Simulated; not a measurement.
Q: The radium ion Ra+, [Rn] 7s1. Calculated with a radial shooting solver on a logarithmic mesh with Libxc functionals: non-relativistic Kohn-Sham, exchange-only B88, spin-polarised, spherical densities, point nucleus. Every spin shell is full or empty, so the densities are truly spherical. Functionals are evaluated on that one density, not self-consistently. Rank these orbital-free kinetic functionals by their error against the exact value of the orbitals, and give that value: Thomas-Fermi, von Weizsacker, TF + vW, TF + vW/9, TF + vW/5, LC94, revAPBEK, Perdew 92, Pearson, LKT, PG1, DePristo-Kress, Ernzerhof.

A: Exact: 23094.2 hartree. From best to worst, with 100 (|E| - |E exact|)/|E exact| (equal figures are ties): LC94 +0.04, DePristo-Kress -0.19, revAPBEK +0.19, Ernzerhof -0.45, Perdew 92 -0.65, TF + vW/9 -0.65, Pearson -0.79, TF + vW/5 +2.39, Thomas-Fermi -4.46, PG1 +11.96, LKT +15.36, TF + vW +29.82, von Weizsacker -65.72.

The calculation behind this took 0.31 s of wall time on one thread (processor not recorded).
